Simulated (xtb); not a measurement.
xtb input (GFN1-xTB):

```bash
xtb mol.xyz --gfn 1 --opt tight --chrg 0 --uhf 1
```
mol.xyz:
```
2

Cd    -0.00000000    -0.00000000    -1.07497705
Br     0.00000000     0.00000000     1.47425425
```

End of the output:

```
         :::::::::::::::::::::::::::::::::::::::::::::::::::::
         ::                     SUMMARY                     ::
         :::::::::::::::::::::::::::::::::::::::::::::::::::::
         :: total energy              -4.736504673855 Eh    ::
         :: gradient norm              0.000003546323 Eh/a0 ::
         :: HOMO-LUMO gap              6.273550047715 eV    ::
         ::.................................................::
         :: SCC energy                -4.737063537599 Eh    ::
         :: -> electrostatic           0.004357251575 Eh    ::
         :: repulsion energy           0.001045051714 Eh    ::
         :: dispersion energy         -0.000486187970 Eh    ::
         :: halogen bond corr.         0.000000000000 Eh    ::
         :: add. restraining           0.000000000000 Eh    ::
         :: total charge               0.000000000053 e     ::
         :::::::::::::::::::::::::::::::::::::::::::::::::::::

           -------------------------------------------------
          |                Property Printout                |
           -------------------------------------------------

    * Orbital Energies and Occupations

         #    Occupation            Energy/Eh            Energy/eV
      -------------------------------------------------------------
         1        2.0000           -0.6664840             -18.1360
         2        2.0000           -0.4717163             -12.8361
         3        2.0000           -0.4087550             -11.1228
         4        2.0000           -0.4087550             -11.1228
         5        1.0000           -0.3637950              -9.8994 (HOMO)
         6                         -0.1332463              -3.6258 (LUMO)
         7                         -0.1332463              -3.6258
         8                         -0.0563500              -1.5334
         9                         -0.0563500              -1.5334
        10                         -0.0411891              -1.1208
        11                         -0.0337275              -0.9178
        12                         -0.0337275              -0.9178
        13                          0.0476219               1.2959
      -------------------------------------------------------------
                  HL-Gap            0.2305487 Eh            6.2736 eV
             Fermi-level           -0.3172395 Eh           -8.6325 eV

  Mulliken/CM5 charges         n(s)   n(p)   n(d)
     1Cd    0.13794  0.15958   1.634  0.229  0.000
     2Br   -0.13794 -0.15958   1.949  5.179  0.010

Wiberg/Mayer (AO) data.
largest (>0.10) Wiberg bond orders for each atom

 ---------------------------------------------------------------------------
     #   Z sym  total        # sym  WBO       # sym  WBO       # sym  WBO
 ---------------------------------------------------------------------------
     1  48 Cd   0.869 --     2 Br   0.869
     2  35 Br   0.869 --     1 Cd   0.869
 ---------------------------------------------------------------------------

Topologies differ in total number of bonds
Writing topology from bond orders to xtbtopo.mol

 dipole moment from electron density (au)
     X       Y       Z
  -0.0000   0.0000  -1.0871  total (Debye):    2.763

           -------------------------------------------------
          |                Geometry Summary                 |
           -------------------------------------------------

      molecular mass/u    :      192.3150856
   center of mass at/Å    :        0.0000000       0.0000000      -0.0301747
  moments of inertia/u·Å² :        0.0000000E+00   0.3453182E+03   0.3453182E+03
rotational constants/cm⁻¹ :             Infinity   0.4881768E-01   0.4881768E-01

optimized geometry written to: xtbopt.xyz

           -------------------------------------------------
          | TOTAL ENERGY               -4.736504673855 Eh   |
          | GRADIENT NORM               0.000003546323 Eh/α |
          | HOMO-LUMO GAP               6.273550047715 eV   |
           -------------------------------------------------

------------------------------------------------------------------------
------------------------------------------------------------------------
 total:
Note: The following floating-point exceptions are signalling: IEEE_DIVIDE_BY_ZERO IEEE_DENORMAL
normal termination of xtb
 SCF:
 ANC optimizer:
```
